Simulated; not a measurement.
`B[SiH2]C#N` + `C=C(O)Cl` → `N#C[SiH2]Cl` + `BC(=C)O`  (formal exchange of groups at the Si–B bond)

Calculated with an electronic-structure code (gas phase, PBE0-D4/def2-TZVP geometries, no zero-point term in ΔE). CBS: MP2 limit from def2 TZ/QZ plus the TZ coupled-cluster correction, frozen cores. DFT in def2-TZVPP. Each species was taken in one conformer, which may not be the lowest.

```json
{"species": "`B[SiH2]C#N`", "B2PLYP energy (Eh)": "-409.38515"}
{"species": "`C=C(O)Cl`", "B2PLYP energy (Eh)": "-613.24210"}
{"species": "`N#C[SiH2]Cl`", "B2PLYP energy (Eh)": "-843.53108"}
{"species": "`BC(=C)O`", "B2PLYP energy (Eh)": "-179.17050"}
```

Work out ΔE.

ΔE = (-843.53108) + (-179.17050) − (-409.38515) − (-613.24210) = -0.07433 Eh = -46.6 kcal/mol. CCSD(T)/CBS gives -46.5 kcal/mol.

Largest T1 diagnostic among the species: 0.013.

Leaving LDA and LC-ωPBE aside and taking each functional with its dispersion term where it has one, the values, not all of them listed here, spread over 4.3 kcal/mol, from BHLYP-D4 to revPBE-D4. At CCSD(T), def2-SVP lies +2.0 kcal/mol from the extrapolated value and def2-TZVPP +0.8 kcal/mol. From PBE to PBE0 (25 % exact exchange), in def2-TZVPP and without D4, ΔE moves by −0.9 kcal/mol.

Wall times of runs on species here (6 to 9 atoms): revPBE-D4/def2-TZVPP single point (4 runs), 1 to 13 s each; PBE0-D4/def2-TZVP vibrational analysis (4 runs), 44 s to 6.5 min each. They ran on 2 threads of various Arm Neoverse and Intel Xeon processors (where recorded). Some hosts were shared, and the program was a development build.
